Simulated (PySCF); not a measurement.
SMILES [SiH3][Au]<-[n]1ccc[nH]1, C3H7AuN2Si: shieldings with and without spin–orbit coupling

Bonds: Au1-N2 2.198 Å, Au1-Si11 2.327 Å, N2-C3 1.329 Å, N2-N6 1.331 Å, C3-C4 1.406 Å, C4-C5 1.383 Å, C5-N6 1.346 Å. C3 carries H7; C4 carries H8; C5 carries H9; N6 carries H10; Si11 carries H12, H13, H14.

Level of theory for the GIAO shieldings: PBE0/pcSseg-1 (x2c-TZVPall-2c with s functions decontracted on Au), isolated molecule, finite nuclei, structure from PBE0-D3(BJ)/def2-SVP (PySCF 2.14.0).

Equivalent atoms are averaged.

Isotropic shieldings, scalar-relativistic X2C:
```csv
atoms,σ (ppm)
Au1,7679
N2,-22.5
N6,46.5
C3,40.3
C4,72.7
C5,52.6
H7,23.43
H8,24.59
H9,23.75
H10,21.80
H12/H13/H14,27.91
```

(1) What does spin–orbit coupling add to each value?

(2) How much does spin–orbit coupling lower the total energy, and what happens to the HOMO–LUMO gap?

## Answers

(1) 
```csv
atoms,place against the nearest atom past Zn,spin change,"σ, full (ppm)"
Au1,itself,+4153,11832
N2,bonded,-38.5,-61.0
N6,2 bonds away,+0.8,47.3
C3,2 bonds away,+0.9,41.2
C4,3 bonds away,-0.5,72.3
C5,3 bonds away,+0.1,52.8
H7,3 bonds away,-0.05,23.38
H8,4 bonds away,-0.14,24.45
H9,4 bonds away,-0.18,23.56
H10,3 bonds away,-0.09,21.71
H12/H13/H14,2 bonds away,-0.64,27.28
```

Spin change: spin–orbit X2C less spin-free X2C; at a heavy nucleus it also holds the spin-dependent field terms, which shield all compounds of the element alike (a few ppm at F already). Among H and C the largest spin change is at C3 (2 bonds away): shielded by 0.9 ppm, so its chemical shift falls against a spin-free estimate.

(2) With screened-nuclear spin–orbit coupling the energy falls by 512.4 eV, nearly all of it in the cores of the heavy atoms; the gap goes from 5.75 to 5.72 eV.

Timing: of two timed runs behind this (inputs of 14 atoms), the shorter needed 59 s of wall time and the longer 3.9 min, on one thread of AMD EPYC 9R45. The hosts were shared, so the times are rough.
